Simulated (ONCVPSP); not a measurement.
## Cutoff test, aluminium, ONCV

Al (Z = 13), optimised norm-conserving Vanderbilt (ONCV), made with ONCVPSP 4.0.1 (PBE, scalar-relativistic). Core [He], reference 2s2 2p6 3s2 3p1. Waves: 2s+3s: rc 1.05 bohr, ncon 4, nbas 8, qcut 13.1 1/bohr, 2 projectors; 2p+3p: rc 1.20 bohr, ncon 4, nbas 8, qcut 10.1 1/bohr, 2 projectors; d scattering state at 0.15 Ha: rc 1.05 bohr, ncon 5, nbas 10, qcut 9.3 1/bohr, 2 projectors, debl 1.2 Ha. Local part: polynomial inside 0.95 bohr (lpopt 3, dvloc0 0 Ha). Core correction: none.

Question: For each optimised wave give the share of its norm inside rc, the residual kinetic energy above qcut (Ha) and the cutoffs (Ha) for errors of 10, 1, 0.1 and 0.01 mHa per electron.

Answer:

| wave | norm inside rc | residual KE | 10 mHa | 1 mHa | 0.1 mHa | 0.01 mHa |
| --- | --- | --- | --- | --- | --- | --- |
| 2s | 0.925 | 2.0e-08 | 18.6 | 27.6 | 53.9 | 65.3 |
| 3s | 0.036 | 5.3e-08 | 13.0 | 19.5 | 49.2 | 65.6 |
| 2p | 0.950 | 2.8e-04 | 40.2 | 47.3 | 90.7 | 151.2 |
| 3p | 0.025 | 8.6e-05 | 31.0 | 41.8 | 50.6 | 112.2 |
| d projector 1 | 0.004 | 7.1e-06 | 3.5 | 13.1 | 27.6 | 41.5 |
| d projector 2 | 0.055 | 1.4e-04 | 17.6 | 32.6 | 45.1 | 90.4 |

The occupied waves need 47 Ha and 91 Ha for 1 and 0.1 mHa. Rows with under 1 % of the norm inside rc give no meaningful cutoff. 1 of 4 tests not solved or not reliable.

Run time: the ONCVPSP run behind this took 7.8 s on one thread (processor not recorded).
